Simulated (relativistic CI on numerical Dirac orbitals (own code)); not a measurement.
## Calculated levels, Ac27+

Calculated at this level of theory: Dirac-Coulomb-Breit CI, separate exchange-only KLI orbitals for each configuration, a model potential for QED, unscaled Slater integrals (own radial code, finite nucleus).

Configuration list (outside the closed core [Kr] 4d10): 4f14 5s2, 4f14 5s 5p, 4f14 5s 5d, 4f13 5s2 5p, 4f14 5s 5f, 4f14 5p 5d, 4f14 5s 5g, 4f13 5s2 5d, 4f14 5p2, 4f13 5p3, 4f13 5p2 5d, 4f14 5d2, 4f13 5p 5d2, 4f13 5d3, 4f14 5f2, 4f13 5p 5f2, 4f13 5d 5f2. Double excitations out of closed p, d and f shells are left out; levels of such configurations are missing from the list, as are those of other unlisted configurations, and high levels can miss mixing partners.

```tsv
No.	Configuration	Term	J	E (eV)	%	Landé g	Lifetime (s)	jj configuration (%)
1	4f14 5s2	1S	0	0.000	99			closed (99)
2	4f14 5s 5p	3P°	0	54.161	100			5s 5p1/2 (100)
3	4f14 5s 5p	3P°	1	58.664	77	1.380	8.08e-11	5s 5p1/2 (99)
4	4f14 5s 5p	3P°	2	111.462	100	1.498	1.13e-06	5s 5p3/2 (100)
5	4f14 5s 5p	1P°	1	121.874	76	1.115	2.45e-12	5s 5p3/2 (98)
6	4f14 5p2	3P	0	124.286	71		1.13e-11	5p1/2^2 (99)
7	4f13 5s2 5p	3D	3	163.265	58	1.209	1.41e-07	4f7/2^7 5p1/2 (100)
8	4f13 5s2 5p	3G	4	163.769	43	1.075	5.33e-01	4f7/2^7 5p1/2 (100)
9	4f13 5s2 5p	3G	3	172.283	76	0.815	3.40e-06	4f5/2^5 4f7/2^8 5p1/2 (100)
10	4f13 5s2 5p	3F	2	173.477	42	0.898	9.34e-09	4f5/2^5 4f7/2^8 5p1/2 (99)
11	4f14 5p2	3P	1	177.213	100	1.499	3.06e-12	5p1/2 5p3/2 (100)
12	4f14 5p2	1D	2	178.144	63	1.163	5.25e-12	5p1/2 5p3/2 (96)
13	4f14 5s 5d	3D	1	212.260	100	0.497	1.48e-12	5s 5d3/2 (100)
14	4f14 5s 5d	3D	2	214.108	80	1.145	1.44e-12	5s 5d3/2 (91)
15	4f13 5s2 5p	3G	5	220.273	99	1.197	1.03e-06	4f7/2^7 5p3/2 (99)
16	4f13 5s2 5p	1D	2	220.611	49	1.071	9.01e-11	4f7/2^7 5p3/2 (94)
17	4f13 5s2 5p	1F	3	221.696	35	1.168	1.84e-11	4f7/2^7 5p3/2 (81)
18	4f14 5s 5d	3D	3	223.128	82	1.296	3.97e-12	5s 5d5/2 (82)
19	4f13 5s2 5p	3F	4	223.188	72	1.178	9.58e-07	4f7/2^7 5p3/2 (99)
20	4f14 5s 5d	1D	2	225.425	52	1.146	4.19e-12	5s 5d5/2 (69)
21	4f13 5s2 5p	3D	1	228.130	99	0.492	3.96e-10	4f5/2^5 4f7/2^8 5p3/2 (99)
22	4f13 5s2 5p	3G	4	229.925	53	1.035	1.00e-06	4f5/2^5 4f7/2^8 5p3/2 (99)
23	4f13 5s2 5p	3F	2	231.088	57	0.852	8.60e-10	4f5/2^5 4f7/2^8 5p3/2 (97)
24	4f13 5s2 5p	3F	3	231.973	49	0.993	1.17e-08	4f5/2^5 4f7/2^8 5p3/2 (99)
25	4f14 5p2	3P	2	239.452	40	1.203	1.35e-12	5p3/2^2 (73)
26	4f14 5p2	1S	0	241.193	70		1.91e-12	5p3/2^2 (99)
27	4f14 5p 5d	3F°	2	269.869	76	0.754	1.74e-11	5p1/2 5d3/2 (100)
28	4f14 5p 5d	3D°	1	279.931	54	0.819	1.10e-12	5p1/2 5d3/2 (99)
29	4f14 5p 5d	3F°	3	285.646	57	1.111	4.71e-12	5p1/2 5d5/2 (97)
30	4f14 5p 5d	3P°	2	285.860	47	1.278	3.04e-12	5p1/2 5d5/2 (100)
```

Energies count from the lowest computed level; ° marks odd parity; lifetimes are radiative, by E1, M1, E2, M2, E3 decay to levels of this space only; some are left blank where a channel outside the calculation adds to the decay or the decay crosses a small, uncertain gap. Filled j subshells are mostly left out of the jj labels.

The mean weight of the leading LS term, summed over parents, in these 30 levels is 69 %, and that of the leading jj configuration (from the same eigenvectors) 96 %, so jj coupling describes them better and the LS labels are nominal.

At this charge energies of transitions that change n are usually good to better than 1 %, and those within a shell (Δn = 0) to a few per cent.

LS names give the leading component of a level, which can be under half, so a name can repeat, a term be missing and a line seem to break the LS rules.

The run behind this took 3.1 s (wall time) on one thread of Arm Neoverse V2. The host was shared with other jobs.
